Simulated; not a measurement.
No99+, 3 electrons, occupied as [He] 2s1 (the NIST ground configuration). All-electron calculation, scalar-relativistic Kohn-Sham, r2SCAN, spin-polarised, spherical densities, finite nucleus; open shells are filled with parallel spins first (spin-orbit coupling, left out, can overturn this in heavy ions); meta-GGA in the generalised Kohn-Sham scheme; Fermi nuclear charge, rms radius 5.9 fm (estimated from 0.836 A^(1/3) + 0.57 fm). Program: a radial shooting solver on a logarithmic mesh with Libxc functionals.

Radial electron density D(r) = 4 pi r^2 rho(r):

```
   r/bohr * D(r) (the largest magnitude, 137, reaches the edge; | marks zero)
0.0006522 |       *
 0.000784 |          *
0.0009424 |            *
 0.001133 |               *
 0.001362 |                   *
 0.001637 |                       *
 0.001967 |                            *
 0.002365 |                                 *
 0.002842 |                                      *
 0.003417 |                                           *
 0.004107 |                                                *
 0.004936 |                                                    *
 0.005934 |                                                      *
 0.007132 |                                                      *
 0.008573 |                                                   *
  0.01031 |                                             *
  0.01239 |                                     *
  0.01489 |                            *
   0.0179 |                    *
  0.02151 |              *
  0.02586 |           *
  0.03108 |          *
  0.03736 |         *
  0.04491 |        *
  0.05398 |      *
  0.06489 |   *
  0.07799 | *
  0.09375 |*
   0.1127 *
   0.1355 *
   0.1628 *
```

D(r) has 1 maximum, at r = 0.00638 bohr.

The run behind this took 0.05 s of wall time on one thread (processor not recorded).
